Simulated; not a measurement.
The same hydrolysis along the group Mg, Zn, Cd.

Gas-phase electronic energies from the program, PBE0-D4/def2-TZVP geometries. CCSD(T)/CBS is the MP2 limit (def2-TZVPP, def2-QZVPP) plus CCSD(T) − MP2 in def2-TZVPP, frozen cores. This one scheme is used for every species. Functionals use def2-TZVPP. def2 core potentials past Kr. For Cd, Mg outer-core shells are correlated without core-valence functions, which leaves a few kJ/mol of doubt a bond. Scalar relativity is left out up to krypton. Each species was taken in one conformer, which may not be the lowest.

```
                                                        reaction  revPBE-D4 (kJ/mol)  LDA (SPW92) (kJ/mol)  CCSD(T)/CBS(def2) (kJ/mol)
`[SiH3][O][Mg][O][SiH3]` + H₂O → `[OH][Mg][O][SiH3]` + `O[SiH3]`                  34                    30                          43
`[SiH3][O][Zn][O][SiH3]` + H₂O → `[OH][Zn][O][SiH3]` + `O[SiH3]`                  16                    12                          25
`[SiH3][O][Cd][O][SiH3]` + H₂O → `[OH][Cd][O][SiH3]` + `O[SiH3]`                  16                    11                          23
```

Largest T1 diagnostic: 0.016, for `[OH][Zn][O][SiH3]`.

Wall times of runs on species here: PBE0-D4/def2-TZVP vibrational analysis (8 runs), 0.8 s to 2.7 min each. They ran on 2 to 4 threads of various AMD EPYC and Arm Neoverse processors (where recorded), plus one NVIDIA H100 GPU for 2 of the runs. Some shared hosts and GPUs; development build.
